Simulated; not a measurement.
The gradient vanishes at this geometry of B(O)H.

```xyz
3

B     -0.0107     0.0000    -0.0002
O      1.1994     0.0000     0.0255
H     -1.1887     0.0000    -0.0253
```
Charge 0, spin multiplicity 1.

Task: A frequency calculation with PBE/def2-TZVP, restricted as run follows. What does it show?

Result: Minimum. Harmonic wavenumbers (cm⁻¹): 744, 744, 1809, 2831.
